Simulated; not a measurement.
Coupled-cluster diagnostics for NaC₄⁺.

Geometry of the singlet (r2SCAN-D4/def2-SVP):

```xyz
5

Na    2.4883    1.6140    1.9034
C    -1.1533   -0.6234   -0.8012
C    -0.1910   -0.0737   -0.1126
C    -1.8829   -1.4239   -1.5730
C     0.7388    0.5069    0.5834
```

Correlated methods freeze 5 core orbitals; core or outer-core shells of Na are correlated, in sets that lack core-valence functions. The geometry of the singlet was relaxed on an unsound state (an occupied level 0.01 eV above an empty one). Another isomer (singlet) lies 0.47 eV lower at PBE0-D4/def2-TZVP; other spin states weren't run for this one.

Question: Estimate the CCSD(T) correlation energy, the shares of MP2 and (T), T1 and the reference's ⟨S²⟩ for: charge 1, singlet, own geometry in def2-TZVPP; and the rough time on 4 threads of AMD EPYC 9R45 on a shared host.

Answer: 
| state | basis | correlation (eV) | MP2 share (%) | (T) share (%) | T1 | ⟨S²⟩ (pure) | wall time | remarks |
| --- | --- | --- | --- | --- | --- | --- | --- | --- |
| charge 1, singlet, own geometry | def2-TZVPP | -20.748 | 90.1 | 5.4 | 0.025 | 0.00 (0.00) | 29 s | large T1 (0.025), restricted SCF unstable |
Customary marks for T1 are 0.02 (closed shells), 0.045 (open shells) and about 0.05 (3d metals). T1 exceeds 0.02 in 1 of 1 rows and 0.045 in 0; the higher it lies, the less the single-reference result can be trusted.
